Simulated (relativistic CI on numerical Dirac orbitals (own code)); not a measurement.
**Lv89+: computed level list**

Calculated at this level of theory: Dirac-Coulomb-Breit CI, KLI orbitals optimised for each configuration, model QED, unscaled Slater integrals (own radial code, finite nucleus).

Configuration list (outside the closed core [Ne]): 3s²3p⁶3d⁹, 3s²3p⁵3d¹⁰, 3s3p⁶3d¹⁰, 3s²3p⁶3d⁸4s, 3s²3p⁶3d⁸4p, 3s²3p⁶3d⁸4d, 3s²3p⁴3d¹⁰4s, 3s²3p⁵3d⁹4s, 3s²3p⁶3d⁷4s², 3s²3p⁶3d⁸4f, 3s²3p⁴3d¹⁰4p, 3s²3p⁶3d⁷4s4p, 3s²3p⁵3d⁹4p, 3s²3p⁴3d¹⁰4d, 3s²3p⁶3d⁷4s4d, 3s²3p⁶3d⁸5s. Levels of other configurations are missing.

The lowest level is 3s²3p⁶3d⁹ ²D5/2, with 100 % of that term; Hund's rules for 3s²3p⁶3d⁹ give ²D with J = 5/2, in agreement.

```
No.  Configuration  Term     J   E (eV)    %  Lifetime (s)
  1      3s²3p⁶3d⁹    ²D   5/2     0.00  100              
  2      3s²3p⁶3d⁹    ²D   3/2   561.19  100      6.92e-10
  3     3s²3p⁵3d¹⁰   ²P°   3/2  1273.02  100      7.90e-14
  4      3d⁸(3F)4s    ⁴F   9/2  4212.59   82      4.77e-11
  5      3d⁸(3F)4s    ²F   7/2  4219.32   61      4.34e-12
  6      3d⁸(1D)4s    ²D   5/2  4231.79   48      1.35e-11
  7      3d⁸(1D)4s    ²D   3/2  4235.43   49      4.84e-12
  8      3d⁸(1S)4s    ²S   1/2  4272.90   58      7.11e-12
  9      3d⁸(3F)4p   ⁴D°   7/2  4421.47   44      6.93e-12
 10      3d⁸(3F)4p   ²G°   9/2  4423.67   41      9.07e-12
 11      3d⁸(1D)4p   ²P°   3/2  4439.67   30      8.85e-12
 12      3d⁸(1D)4p   ²F°   5/2  4440.89   39      8.92e-12
 13      3d⁸(1S)4p   ²P°   1/2  4480.16   67      8.46e-12
 14     3s²3p⁵3d¹⁰   ²P°   1/2  4664.24  100      2.72e-15
 15      3d⁸(3F)4s    ⁴F   7/2  4774.68   77      9.69e-12
 16      3d⁸(3F)4s    ⁴F   5/2  4776.96   63      7.62e-12
 17      3d⁸(3P)4s    ⁴P   5/2  4792.77   49      7.70e-12
 18      3d⁸(3P)4s    ⁴P   3/2  4794.84   28      7.89e-12
 19      3d⁸(1G)4s    ²G   9/2  4797.94   82      8.02e-12
 20      3d⁸(1G)4s    ²G   7/2  4800.32   81      6.33e-12
 21      3d⁸(3P)4s    ⁴P   3/2  4804.42   64      7.15e-12
 22      3d⁸(3P)4s    ²P   1/2  4808.75   67      3.72e-12
 23      3d⁸(3F)4p   ⁴G°   7/2  4982.36   54      1.14e-13
 24      3d⁸(3F)4p   ⁴F°   5/2  4984.76   38      2.21e-14
 25    3s²3p⁶3d⁸4p   ²D°   3/2  5000.37   26      5.27e-14
 26      3d⁸(3P)4p   ²D°   5/2  5003.25   29      1.55e-14
 27      3d⁸(1G)4p   ²H°   9/2  5004.67   60      9.20e-12
 28      3d⁸(3P)4p   ⁴P°   1/2  5009.66   51      9.07e-12
 29      3d⁸(1G)4p   ²F°   7/2  5010.94   53      9.69e-15
 30      3d⁸(3P)4p   ⁴D°   3/2  5017.26   42      1.07e-14
 31      3s3p⁶3d¹⁰    ²S   1/2  5149.66  100      2.33e-15
 32      3d⁸(3F)4s    ⁴F   3/2  5347.64   65      1.42e-11
 33      3d⁸(3F)4s    ²F   5/2  5350.11   37      4.72e-12
 34      3d⁸(1S)4s    ²S   1/2  5394.90   42      1.78e-12
 35    3s²3p⁵3d⁹4s   ⁴F°   9/2  5449.37  100      3.20e-13
 36    3s²3p⁵3d⁹4s   ²F°   7/2  5460.91   74      3.97e-15
 37    3s²3p⁵3d⁹4s   ²D°   5/2  5470.73   48      1.13e-14
 38    3s²3p⁵3d⁹4s   ²D°   3/2  5476.15   52      7.28e-15
 39    3s²3p⁵3d⁹4s   ⁴D°   7/2  5497.68   72      1.31e-14
 40    3s²3p⁵3d⁹4s   ²D°   5/2  5503.25   56      3.71e-15
 41    3s²3p⁵3d⁹4s   ²P°   1/2  5521.78   78      9.96e-14
 42    3s²3p⁵3d⁹4s   ²P°   3/2  5522.94   64      4.67e-15
 43      3d⁸(3F)4p   ⁴G°   5/2  5554.30   47      3.63e-14
 44      3d⁸(3F)4p   ²D°   3/2  5565.03   43      6.06e-15
 45      3d⁸(1S)4p   ²P°   1/2  5604.46   55      1.24e-14
 46    3s²3p⁵3d⁹4p    ⁴D   7/2  5659.04   54      2.68e-13
 47    3s²3p⁵3d⁹4p    ²G   9/2  5661.94   44      2.36e-13
 48      3d⁸(3F)4p   ⁴G°  11/2  5666.50   82      2.40e-14
 49      3d⁸(3F)4p   ⁴F°   9/2  5674.10   56      2.28e-14
 50      3d⁸(3F)4p   ²F°   7/2  5677.21   52      1.23e-14
 51    3s²3p⁵3d⁹4p    ²P   3/2  5678.69   31      1.15e-13
 52      3d⁸(3F)4p   ²D°   5/2  5679.02   56      1.10e-14
 53    3s²3p⁵3d⁹4p    ²F   5/2  5679.10   39      1.28e-13
 54      3d⁸(1D)4p   ²D°   5/2  5688.78   55      1.17e-14
 55      3d⁸(1D)4p   ²F°   7/2  5691.11   47      2.28e-14
 56      3d⁸(1D)4p   ²P°   1/2  5695.69   60      2.09e-14
 57      3d⁸(3P)4p   ²P°   3/2  5696.78   50      1.02e-14
 58    3s²3p⁵3d⁹4p    ⁴P   5/2  5702.90   34      8.01e-14
 59    3s²3p⁵3d⁹4p    ²F   7/2  5708.17   39      5.90e-14
 60    3s²3p⁵3d⁹4p    ²D   3/2  5728.27   55      8.94e-14
 61    3s²3p⁵3d⁹4p    ²P   1/2  5728.87   43      8.27e-14
 62      3d⁸(1S)4p   ²P°   3/2  5731.49   58      1.84e-14
 63      3d⁸(3F)4d    ²H  11/2  5952.46   46      2.15e-14
 64      3d⁸(3F)4d    ⁴P   5/2  5955.17   38      1.77e-14
 65      3d⁸(3F)4d    ⁴F   7/2  5957.81   30      1.90e-14
 66      3d⁸(3F)4d    ²G   9/2  5959.27   31      2.06e-14
 67      3d⁸(1D)4d    ²F   5/2  5972.22   41      1.98e-14
 68      3d⁸(1D)4d    ²D   3/2  5973.25   43      1.91e-14
 69      3d⁸(1D)4d    ²G   7/2  5975.43   41      2.12e-14
 70      3d⁸(3P)4d    ⁴P   1/2  5981.01   36      1.93e-14
```

Energies count from the lowest computed level; ° marks odd parity; lifetimes are radiative, by E1, M1, E2, M2 decay to levels of this space only. Percentages are summed over parent terms; the parents shown are those of the largest component, closed shells are left out there.

The mean weight of the leading LS term, summed over parents, in these 70 levels is 55 %, and that of the leading jj configuration (from the same eigenvectors) 100 %, so jj coupling describes them better and the LS labels are nominal.

At this charge energies of transitions that change n are usually good to better than 1 %, and those within a shell (Δn = 0) to a few per cent.

LS names give the leading component of a level, which can be under half, so a name can repeat, a term be missing and a line seem to break the LS rules.

The calculation behind this took 1.3 s (wall time) on one thread (processor not recorded).
